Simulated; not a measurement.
Neutral iridium, 77 electrons, occupied as [Xe] 4f14 5d7 6s2. Method: scalar-relativistic Kohn-Sham, PBE, spin-polarised, spherical densities, finite nucleus; open shells are filled with parallel spins first (spin-orbit coupling, left out, can overturn this in heavy ions); Fermi nuclear charge, rms radius 5.4032 fm; computed with a radial shooting solver on a logarithmic mesh with Libxc functionals.

Unscreened Slater integrals over Kohn-Sham orbitals (cm^-1). They are taken over the spin-up orbitals.

integral    value
F0(6s,6s)   69626
F0(6s,5d)   82522
G2(6s,5d)   21161
F0(6s,5p)   87677
G1(6s,5p)  6053.8
F0(5d,5d)  117590
F2(5d,5d)   59695
F4(5d,5d)   39053
F0(5d,5p)  137830
F2(5d,5p)   65950
G1(5d,5p)   77921
G3(5d,5p)   47970
F0(5p,5p)  173930
F2(5p,5p)   93700

Derived for the open shells (J is the average intra-shell exchange parameter used in DFT+U). 5d: Racah B = F2/49 - 5 F4/441 = 775.5 cm^-1, C = 35 F4/441 = 3099 cm^-1, C/B = 4.00, F4/F2 = 0.654, J = (F2 + F4)/14 = 7053 cm^-1.

The calculation behind this took 0.32 s of wall time on one thread (processor not recorded).
